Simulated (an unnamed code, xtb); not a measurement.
One start, two levels: C2H10OSi2 (intended: SMILES COC[SiH2][SiH3]), all coordinates scaled by 1.40.

```xyz
15

C      0.0849     2.0740    -2.8618
O     -0.6085     1.1052    -1.2888
C      0.7581     1.1170     0.1351
Si    -0.1610    -0.2009     2.1957
Si    -0.7275    -3.1620     1.3675
H      0.3925     3.5623    -2.5183
H      1.3512     1.3754    -3.4412
H     -1.0044     2.0635    -3.9688
H      1.0676     2.5704     0.6029
H      2.0662     0.4104    -0.3316
H     -1.9045     0.6762     2.8502
H      1.2362    -0.1696     3.7068
H      1.0196    -4.0310     0.7119
H     -2.1188    -3.1890    -0.1493
H     -1.4516    -4.2019     2.9898
```
Charge 0, spin multiplicity 1.

With GFN2-xTB in xtb 6.7.1 the first stationary point (minimum) lies 502.8 kcal/mol below the start; the intended bonds are there; point group C1.

Question: What does PBE0/def2-TZVP, restricted in the unnamed code give from the same start?

Answer: The same connectivity: the first stationary point (minimum) lies 542.6 kcal/mol below the start; the intended bonds are there; point group C1.
Distances (Å): C1–O2 1.403, C1–H6 1.099, C1–H7 1.099, C1–H8 1.090, O2–C3 1.408, C3–Si4 1.896, C3–H9 1.102, C3–H10 1.102, Si4–Si5 2.341, Si4–H11 1.489, Si4–H12 1.491, Si5–H13 1.489, Si5–H14 1.486, Si5–H15 1.489; angles (°): O2–C1–H6 111.3, O2–C1–H7 111.3, O2–C1–H8 107.6, H6–C1–H7 108.4, H6–C1–H8 109.1, H7–C1–H8 109.1, C1–O2–C3 112.7, O2–C3–Si4 108.8, O2–C3–H9 111.0, O2–C3–H10 111.0, Si4–C3–H9 109.9, Si4–C3–H10 109.6, H9–C3–H10 106.6, C3–Si4–Si5 110.8 (the first ones only).  Bonds are judged by distance (1.2 times the sum of covalent radii, 1.32 for bridging hydrogen, 1.5 where pieces are held stiffly; atoms across a flat four-ring of two O, N, S or halogen bridges, and doubly bridged s-block atoms, are not joined).
